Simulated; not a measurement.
**Counterpoise correction, worked out**

The pair of Li⁺ (SMILES [Li+], atom 1) and CH₂O₂ (SMILES OC=O, atoms 2–6), both closed shells, in one local arrangement (a lower one may exist), relaxed at PBE0-D4/def2-TZVP:

```json
{"atom": "Li1", "x (Å)": "0.0295", "y (Å)": "0.2677", "z (Å)": "-2.5786"}
{"atom": "O2", "x (Å)": "0.2453", "y (Å)": "-0.4720", "z (Å)": "1.3209"}
{"atom": "C3", "x (Å)": "-0.2292", "y (Å)": "0.2518", "z (Å)": "0.3624"}
{"atom": "O4", "x (Å)": "0.0119", "y (Å)": "0.0823", "z (Å)": "-0.8235"}
{"atom": "H5", "x (Å)": "0.8248", "y (Å)": "-1.1777", "z (Å)": "0.9864"}
{"atom": "H6", "x (Å)": "-0.8823", "y (Å)": "1.0479", "z (Å)": "0.7323"}
```

Computed with an electronic-structure code (basis: def2-TZVPPD); correlated methods freeze the cores. The outer core shell of Li, Na, Mg and K is correlated.

CCSD(T) total energies in eV:

| system | geometry | basis functions | energy |
| --- | --- | --- | --- |
| pair | pair | all | -5356.35750 |
| Li⁺ | as in the pair | all (partner as ghosts) | -197.85063 |
| CH₂O₂ | as in the pair | all (partner as ghosts) | -5156.83958 |
| Li⁺ | as in the pair | its own | -197.84251 |
| CH₂O₂ | as in the pair | its own | -5156.83113 |
| Li⁺ | free (PBE0-D4 minimum) | its own | -197.84251 |
| CH₂O₂ | free (PBE0-D4 minimum) | its own | -5156.91092 |

(1) Work out the interaction energy with and without the counterpoise correction, the superposition error, and the binding energy from the relaxed fragments.

The T1 diagnostic stays at or below 0.018.

## Answers

(1) Without correction: -5356.35750 − (-197.84251) − (-5156.83113) = -1.68386 eV.
With correction (each fragment in the whole basis): -5356.35750 − (-197.85063) − (-5156.83958) = -1.66729 eV = -38.45 kcal/mol.
The superposition error is the difference, 0.01657 eV, 1 % of the uncorrected value: each fragment borrows its partner's functions.
Deformation from the free shapes: 0.00000 eV for Li⁺ and 0.07979 eV for CH₂O₂.
Binding energy from relaxed fragments: -1.66729 + 0.00000 + 0.07979 = -1.58750 eV = -36.61 kcal/mol (electronic, without zero-point energy; negative means bound). For comparison, the corrected interaction energy by CCSD(T) at an estimated basis limit (MP2 extrapolated from triple and quadruple zeta, plus CCSD(T) − MP2 in triple zeta) is -1.711 eV; triple zeta with the correction binds less.

For scale, one of the runs: CCSD(T)/def2-TZVPPD, 173 basis functions, launched by `dft run in.yaml --threads 2 --pin off --events-out ev --progress --plain --max-ram 5222MiB`. Hardware: 2 CPU threads of an Arm Neoverse V2, shared host. Wall time 23 s; peak host memory 1.6 GiB.
